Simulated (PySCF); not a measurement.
## Finite-field polarisability of Cl⁺ (chlorine, charge +1)

[Ne] 3s2 3p4, high-spin 3P determinant. All numbers are calculated (PySCF 2.14, the non-relativistic Hamiltonian (point nucleus), in def2-QZVPPD). Frozen: [Ne]. Energy changes in a uniform field (μhartree):

```tsv
axis	F (au)	HF	MP2	CCSD	CCSD(T)
x	0.0049	-101.440	-100.703	-100.219	-100.258
x	0.0098	-405.805	-402.864	-400.927	-401.083
y	0.0048	-100.880	-101.172	-100.881	-101.040
y	0.0096	-403.633	-404.804	-403.637	-404.278
```

By symmetry the remaining axis equals x.

(1) Derive α along x at CCSD(T) from the two fields.

(2) And the mean polarisability at each level?

## Answers

(1) With ΔE = −αF²/2 − γF⁴/24, α = −(16 ΔE(F) − ΔE(2F))/(6F²) = 8.351 bohr³.

(2) The components xx, yy, zz at CCSD(T) are 8.351, 8.770, 8.351, the third axis being equal by symmetry to one of the two computed. Means: HF 8.552, MP2 8.519, CCSD 8.484, CCSD(T) 8.491 bohr³.
